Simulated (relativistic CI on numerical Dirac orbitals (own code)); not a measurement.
**Inner-shell lines of Tl LXXV**

These numbers are calculated, not measured: Dirac-Coulomb-Breit CI, orbitals from a KLI potential per configuration, model QED, unscaled Slater integrals (own radial code, finite nucleus).

CI space: 1s2 2s2 2p3, 1s 2s2 2p4, 1s 2s2 2p3 3p, 1s2 2s 2p4, 1s 2s 2p5, 1s 2s 2p4 3p. Levels of other configurations are missing.

The table holds the strongest lines. The upper levels have an inner-shell vacancy. Auger decay, open to those above the ionisation limit, is not computed, and radiative decays to configurations outside the model are missing too. Absolute energies can be off by a few tenths of a per cent, so close lines can change order. LS names give the leading component, which can be well under half, for lower levels too. Brackets number the levels in order of energy.

| E (eV) | Upper | Lower | A (s⁻¹) | gA (s⁻¹) |
| --- | --- | --- | --- | --- |
| 71362.3 | 1s 2s 2p5 4P°_5/2 [21] | 1s2 2s 2p4 2D_5/2 [10] | 1.14e+16 | 6.85e+16 |
| 71387.9 | 1s 2s2 2p4 4P_5/2 [14] | 1s2 2s2 2p3 2D°_5/2 [3] | 1.19e+16 | 7.13e+16 |
| 71405.6 | 1s 2s 2p5 4P°_5/2 [21] | 1s2 2s 2p4 4P_3/2 [9] | 1.35e+16 | 8.13e+16 |
| 71411.0 | 1s 2s2 2p4 4P_5/2 [14] | 1s2 2s2 2p3 4S°_3/2 [2] | 1.39e+16 | 8.34e+16 |
| 71423.8 | 1s 2s2 2p4 2S_1/2 [16] | 1s2 2s2 2p3 2P°_1/2 [4] | 2.62e+16 | 5.24e+16 |
| 71440.4 | 1s 2s 2p5 4P°_3/2 [26] | 1s2 2s 2p4 4P_1/2 [13] | 1.72e+16 | 6.87e+16 |
| 71442.6 | 1s 2s2 2p4 2D_5/2 [17] | 1s2 2s2 2p3 2P°_3/2 [8] | 1.74e+16 | 1.05e+17 |
| 71454.5 | 1s 2s2 2p4 2P_3/2 [15] | 1s2 2s2 2p3 2D°_5/2 [3] | 2.14e+16 | 8.56e+16 |
| 73533.3 | 1s 2s 2p5 2P°_3/2 [22] | 1s2 2s 2p4 2S_1/2 [6] | 1.18e+16 | 4.72e+16 |
| 73536.3 | 1s 2s2 2p4 4P_5/2 [14] | 1s2 2s2 2p3 2P°_3/2 [1] | 7.74e+15 | 4.64e+16 |
| 73564.7 | 1s 2s 2p5 4P°_5/2 [21] | 1s2 2s 2p4 4P_5/2 [5] | 2.18e+16 | 1.31e+17 |
| 73592.6 | 1s 2s 2p5 2P°_1/2 [23] | 1s2 2s 2p4 2P_3/2 [7] | 3.89e+16 | 7.77e+16 |
| 73594.1 | 1s 2s 2p5 2P°_1/2 [23] | 1s2 2s 2p4 2S_1/2 [6] | 1.47e+16 | 2.94e+16 |
| 73602.9 | 1s 2s2 2p4 2P_3/2 [15] | 1s2 2s2 2p3 2P°_3/2 [1] | 4.48e+16 | 1.79e+17 |
| 73612.9 | 1s 2s2 2p4 2P_1/2 [19] | 1s2 2s2 2p3 2P°_1/2 [4] | 1.53e+16 | 3.06e+16 |
| 73636.0 | 1s 2s2 2p4 2S_1/2 [16] | 1s2 2s2 2p3 2P°_3/2 [1] | 2.27e+16 | 4.53e+16 |
| 73642.5 | 1s 2s2 2p4 2D_5/2 [17] | 1s2 2s2 2p3 2D°_5/2 [3] | 2.15e+16 | 1.29e+17 |
| 73645.9 | 1s 2s2 2p4 4P_3/2 [18] | 1s2 2s2 2p3 2D°_5/2 [3] | 1.49e+16 | 5.96e+16 |
| 73655.1 | 1s 2s 2p5 2P°_3/2 [22] | 1s2 2s 2p4 4P_5/2 [5] | 3.27e+16 | 1.31e+17 |
| 73667.3 | 1s 2s2 2p4 2D_3/2 [20] | 1s2 2s2 2p3 2P°_1/2 [4] | 1.23e+16 | 4.94e+16 |
| 73667.3 | 1s 2s 2p5 4P°_3/2 [26] | 1s2 2s 2p4 2D_5/2 [10] | 3.42e+16 | 1.37e+17 |
| 73669.1 | 1s 2s2 2p4 4P_3/2 [18] | 1s2 2s2 2p3 4S°_3/2 [2] | 1.10e+16 | 4.41e+16 |
| 73682.0 | 1s 2s 2p5 2P°_3/2 [24] | 1s2 2s 2p4 2P_3/2 [7] | 2.15e+16 | 8.60e+16 |
| 73699.8 | 1s 2s2 2p4 2P_1/2 [19] | 1s2 2s2 2p3 4S°_3/2 [2] | 3.72e+16 | 7.45e+16 |
| 73713.3 | 1s 2s 2p5 4P°_1/2 [27] | 1s2 2s 2p4 4P_3/2 [9] | 3.93e+16 | 7.86e+16 |
| 73731.1 | 1s 2s2 2p4 2D_3/2 [20] | 1s2 2s2 2p3 2D°_5/2 [3] | 2.14e+16 | 8.55e+16 |
| 73754.2 | 1s 2s2 2p4 2D_3/2 [20] | 1s2 2s2 2p3 4S°_3/2 [2] | 1.34e+16 | 5.35e+16 |
| 73759.3 | 1s 2s2 2p4 4P_1/2 [25] | 1s2 2s2 2p3 2P°_3/2 [8] | 4.58e+16 | 9.17e+16 |
| 84243.6 | 1s 2s 2p4 3p 4D°_7/2 [51] | 1s2 2s 2p4 4P_5/2 [5] | 3.64e+15 | 2.91e+16 |
| 84381.0 | 1s 2s2 2p3 3p 2F_7/2 [40] | 1s2 2s2 2p3 2D°_5/2 [3] | 3.77e+15 | 3.02e+16 |
| 84935.4 | 1s 2s 2p4 3p 4P°_5/2 [84] | 1s2 2s 2p4 4P_5/2 [5] | 6.27e+15 | 3.76e+16 |
| 84981.5 | 1s 2s2 2p3 3p 4P_5/2 [35] | 1s2 2s2 2p3 2P°_3/2 [1] | 4.64e+15 | 2.78e+16 |
| 85089.8 | 1s 2s2 2p3 3p 2D_5/2 [70] | 1s2 2s2 2p3 2D°_5/2 [3] | 4.52e+15 | 2.71e+16 |
| 85099.8 | 1s 2s2 2p3 3p 4P_5/2 [69] | 1s2 2s2 2p3 4S°_3/2 [2] | 6.03e+15 | 3.62e+16 |
| 85136.3 | 1s 2s2 2p3 3p 2F_7/2 [74] | 1s2 2s2 2p3 2D°_5/2 [3] | 5.40e+15 | 4.32e+16 |

Cost: the calculation behind this needed 0.52 s on one thread (processor not recorded).
